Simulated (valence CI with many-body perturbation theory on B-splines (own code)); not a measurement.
## E1 transitions of Ds79+

Computed by valence CI with perturbative core correlation (CI+MBPT): three valence electrons over a frozen Dirac-Fock core [Ar] 3d10, radial functions for each j: 11 s, 11 p, 9 d, 7 f, 5 g, 2 h, 1 i, with the one-electron correlation potential Σ1, the two-electron term Σ2, the three-electron term Σ3, Breit, model QED; selected CI, second order for the rest (own B-spline code, finite nucleus).

The last digits are not significant, and no measured levels were compared; by estimate large intervals hold to a few tenths of a per cent, small ones and those within an open d or f shell to about a per cent.

Lines 101 to 150 of 280 in falling wavelength, among levels below 2610.1 eV, chosen from the strongest by gf and those to the six lowest levels. Wavelengths and rates use the calculated energies. Electric multipoles are in the length gauge, E1 and E2 with the static RPA response of the core. Weak lines are less certain than strong ones. Lines between different terms over intervals too small for the method are left out, as are lines whose strength nearly cancels. The highest levels of a list are the least certain.

Levels are named by their leading jj configuration (3d3/2^4 stands for four electrons in 3d with j = 3/2), which in mixed levels can hold well under half, so a name can repeat and another be missing. Letters in brackets count levels of one name in rising energy.

| λ vac (nm) | Upper | Lower | A (s⁻¹) | log gf | Branch % |
| --- | --- | --- | --- | --- | --- |
| 2.730 | (4s 4p1/2 4d5/2) J=7/2 | (4s 4p1/2 4p3/2) J=5/2 | 1.75e+12 | 0.19 | 96.9 |
| 2.730 | (4s^2 4f5/2) J=5/2 | (4s^2 4d3/2) J=3/2 | 1.22e+12 | -0.09 | 90.9 |
| 2.723 | (4s^2 4d5/2) J=5/2 | (4s^2 4p3/2) J=3/2 | 2.13e+12 | 0.15 | 100.0 |
| 2.715 | (4p1/2 4p3/2 4d5/2) J=5/2 [b] | (4p1/2 4p3/2^2) J=5/2 | 3.72e+11 | -0.61 | 1.8 |
| 2.712 | (4s 4p1/2 4d5/2) J=5/2 [a] | (4s 4p1/2 4p3/2) J=3/2 [a] | 1.97e+12 | 0.11 | 95.6 |
| 2.710 | (4p1/2 4p3/2 4d5/2) J=7/2 [b] | (4p1/2 4p3/2^2) J=5/2 | 3.00e+12 | 0.42 | 18.6 |
| 2.707 | (4s 4p3/2 4d5/2) J=3/2 [b] | (4s 4p3/2^2) J=1/2 | 1.74e+12 | -0.12 | 6.3 |
| 2.707 | (4s 4p3/2 4d5/2) J=5/2 [b] | (4s 4p3/2^2) J=3/2 | 3.48e+12 | 0.36 | 12.5 |
| 2.703 | (4s 4p3/2 4d5/2) J=7/2 [a] | (4s 4p3/2^2) J=5/2 | 1.96e+12 | 0.24 | 41.1 |
| 2.701 | (4p1/2 4p3/2 4d5/2) J=5/2 [b] | (4p1/2 4p3/2^2) J=3/2 | 3.20e+12 | 0.32 | 15.2 |
| 2.687 | (4s 4p3/2 4d5/2) J=3/2 [a] | (4s 4p3/2^2) J=5/2 | 3.29e+11 | -0.85 | 6.3 |
| 2.671 | (4s 4p1/2 4d5/2) J=5/2 [b] | (4s 4p1/2 4p3/2) J=5/2 | 3.65e+11 | -0.63 | 18.4 |
| 2.671 | (4p1/2 4p3/2 4d5/2) J=3/2 [b] | (4p1/2 4p3/2^2) J=5/2 | 1.98e+11 | -1.07 | 1.0 |
| 2.660 | (4p1/2^2 4f5/2) J=5/2 | (4p1/2^2 4d3/2) J=3/2 | 1.44e+12 | -0.04 | 77.8 |
| 2.657 | (4s 4p1/2 4d5/2) J=3/2 | (4s 4p1/2 4p3/2) J=5/2 | 4.39e+10 | -1.73 | 1.4 |
| 2.655 | (4s 4p1/2 4f5/2) J=7/2 | (4s 4p1/2 4d3/2) J=5/2 | 1.32e+12 | 0.05 | 93.6 |
| 2.644 | (4s 4p1/2 4f5/2) J=5/2 [a] | (4s 4p1/2 4d3/2) J=3/2 [a] | 1.39e+12 | -0.06 | 90.4 |
| 2.626 | (4s 4p3/2 4d5/2) J=7/2 [b] | (4s 4p3/2^2) J=5/2 | 1.59e+12 | 0.12 | 6.0 |
| 2.611 | (4s 4p1/2 4f5/2) J=5/2 [b] | (4s 4p1/2 4d3/2) J=5/2 | 2.75e+11 | -0.77 | 19.0 |
| 2.583 | (4s 4p1/2 4d5/2) J=5/2 [b] | (4s 4p1/2 4p3/2) J=3/2 [a] | 1.31e+10 | -2.10 | 0.7 |
| 2.570 | (4s 4p1/2 4d5/2) J=3/2 | (4s 4p1/2 4p3/2) J=3/2 [a] | 1.64e+11 | -1.19 | 5.3 |
| 2.293 | (4s^2 4f5/2) J=5/2 | (4s 4p1/2 4p3/2) J=3/2 [b] | 8.00e+10 | -1.42 | 5.9 |
| 2.215 | (4s^2 4f5/2) J=5/2 | (4s 4p1/2 4p3/2) J=5/2 | 1.04e+08 | -4.34 | 0.0 |
| 2.154 | (4s^2 4f5/2) J=5/2 | (4s 4p1/2 4p3/2) J=3/2 [a] | 2.92e+09 | -2.91 | 0.2 |
| 2.028 | (4s^2 4f7/2) J=7/2 | (4s 4p1/2 4p3/2) J=5/2 | 1.45e+09 | -3.15 | 0.2 |
| 1.875 | (4s^2 4p3/2) J=3/2 | (4s 4p1/2^2) J=1/2 | 4.62e+09 | -3.01 | 55.5 |
| 1.777 | (4p1/2^2 4d3/2) J=3/2 | (4s^2 4p3/2) J=3/2 | 1.37e+08 | -4.59 | 0.0 |
| 1.428 | (4p1/2^2 4d5/2) J=5/2 | (4s^2 4p3/2) J=3/2 | 6.75e+07 | -4.91 | 0.0 |
| 1.329 | (4s 4p1/2 4f5/2) J=5/2 [a] | (4s^2 4p3/2) J=3/2 | 1.23e+09 | -3.71 | 0.1 |
| 1.305 | (4p1/2^2 4f5/2) J=5/2 | (4s 4p1/2 4p3/2) J=3/2 [b] | 2.08e+10 | -2.50 | 1.1 |
| 1.299 | (4s 4p1/2 4f5/2) J=5/2 [b] | (4s^2 4p3/2) J=3/2 | 1.51e+10 | -2.64 | 1.0 |
| 1.298 | (4s 4p1/2 4f5/2) J=3/2 | (4s^2 4p3/2) J=3/2 | 6.25e+10 | -2.20 | 3.5 |
| 1.279 | (4p1/2^2 4f5/2) J=5/2 | (4s 4p1/2 4p3/2) J=5/2 | 3.03e+10 | -2.35 | 1.6 |
| 1.259 | (4p1/2^2 4f5/2) J=5/2 | (4s 4p1/2 4p3/2) J=3/2 [a] | 1.04e+08 | -4.83 | 0.0 |
| 1.229 | (4s 4p1/2 4f7/2) J=5/2 | (4s^2 4p3/2) J=3/2 | 6.00e+09 | -3.09 | 0.6 |
| 1.210 | (4p1/2^2 4f7/2) J=7/2 | (4s 4p1/2 4p3/2) J=5/2 | 4.07e+08 | -4.15 | 0.0 |
| 1.186 | (4s 4p1/2 4p3/2) J=3/2 [a] | (4s^2 4p1/2) J=1/2 | 3.28e+11 | -1.56 | 96.8 |
| 1.184 | (4p1/2 4p3/2 4d5/2) J=7/2 [a] | (4s 4p1/2 4d5/2) J=5/2 [b] | 1.29e+12 | -0.66 | 6.6 |
| 1.182 | (4s 4p3/2 4d5/2) J=5/2 [a] | (4s^2 4d5/2) J=5/2 | 4.48e+12 | -0.25 | 71.2 |
| 1.176 | (4s 4p3/2^2) J=5/2 | (4s^2 4p3/2) J=3/2 | 7.09e+12 | -0.05 | 99.5 |
| 1.174 | (4p1/2 4p3/2 4d5/2) J=3/2 [a] | (4s 4p1/2 4d5/2) J=3/2 | 1.08e+13 | -0.05 | 57.8 |
| 1.173 | (4s 4p3/2 4d5/2) J=7/2 [a] | (4s^2 4d5/2) J=5/2 | 2.37e+12 | -0.41 | 49.7 |
| 1.173 | (4p1/2 4p3/2 4d5/2) J=7/2 [a] | (4s 4p1/2 4d5/2) J=7/2 | 1.20e+12 | -0.70 | 6.1 |
| 1.171 | (4p1/2 4p3/2^2) J=3/2 | (4s 4p1/2 4p3/2) J=1/2 | 1.46e+13 | 0.08 | 38.1 |
| 1.170 | (4s 4p3/2 4d5/2) J=3/2 [a] | (4s^2 4d5/2) J=5/2 | 2.88e+12 | -0.63 | 54.7 |
| 1.169 | (4p1/2 4p3/2 4d5/2) J=5/2 [a] | (4s 4p1/2 4d5/2) J=5/2 [b] | 1.06e+13 | 0.12 | 60.3 |
| 1.168 | (4p1/2 4p3/2^2) J=3/2 | (4s 4p1/2 4p3/2) J=3/2 [b] | 2.24e+12 | -0.74 | 5.8 |
| 1.167 | (4p1/2 4p3/2 4d5/2) J=9/2 | (4s 4p1/2 4d5/2) J=7/2 | 1.25e+13 | 0.41 | 98.9 |
| 1.165 | (4p1/2 4p3/2^2) J=5/2 | (4s 4p1/2 4p3/2) J=3/2 [b] | 1.42e+13 | 0.24 | 53.9 |
| 1.164 | (4p1/2 4p3/2 4d3/2) J=5/2 [a] | (4s 4p1/2 4d3/2) J=5/2 | 6.53e+12 | -0.10 | 42.5 |

The run behind this needed 2 min (wall time) on one thread of Arm Neoverse V1. The host was shared with other jobs, which can slow a run.
